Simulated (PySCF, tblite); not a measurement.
Isomers of C5H12OSSi. All values are computed: GFN2-xTB (tblite) harmonic vibrations without scaling, gas phase. This tight-binding method is rough: wavenumbers can miss measured ones by several per cent, in bad cases by 10 to 20. Modes of hydrogen on silicon and sulfur can be 10 to 20 % off. One conformer each.

Electronic energies: PBE0/pcSseg-1 single points on the GFN2-xTB geometries (PySCF, gas phase).

```csv
SMILES,"electronic energy, lowest = 0 (kJ/mol)"
CC(=S)CCC[SiH2]O,30.4
CC[Si]1(OC)CSC1,5.7
CCSCCC(=O)[SiH3],161.7
C=C[Si@@H](S)OCCC,0.0
```

Problem. How do GFN2-xTB zero-point energies change the relative energies?

Solution. 
| SMILES | ZPE (kJ/mol) | of it from modes above 1550 cm⁻¹ | electronic (kJ/mol) | with ZPE, lowest = 0 (kJ/mol) | lowest mode (cm⁻¹) | rings |
| --- | --- | --- | --- | --- | --- | --- |
| C=C[Si@@H](S)OCCC | 412.0 | 218.8 | 0.0 | 0.0 | 31 | 0 |
| CC[Si]1(OC)CSC1 | 424.6 | 215.5 | 5.7 | 18.4 | 47 | 1 |
| CC(=S)CCC[SiH2]O | 411.5 | 209.2 | 30.4 | 29.9 | 22 | 0 |
| CCSCCC(=O)[SiH3] | 403.0 | 213.2 | 161.7 | 152.8 | 22 | 0 |

The zero-point energies span 21.6 kJ/mol, from `CCSCCC(=O)[SiH3]` to `CC[Si]1(OC)CSC1`. The order is unchanged.

Problem. And how do the electronic energies of GFN2-xTB itself compare?

Solution. `C=C[Si@@H](S)OCCC` 0.0; `CC[Si]1(OC)CSC1` 82.2; `CC(=S)CCC[SiH2]O` 12.9; `CCSCCC(=O)[SiH3]` 168.5 kJ/mol, lowest = 0. Against the energies above, taken from the same isomer `C=C[Si@@H](S)OCCC`, the largest difference is 76.5 kJ/mol.

Wall-clock times with 20 atoms in the input: PBE0/pcSseg-1 NMR shielding in PySCF (4 runs), 39 s to 3.1 min each. They ran on one thread of various Arm Neoverse and Intel Xeon processors. Each time covers all that its run computed. The hosts were shared with other jobs.
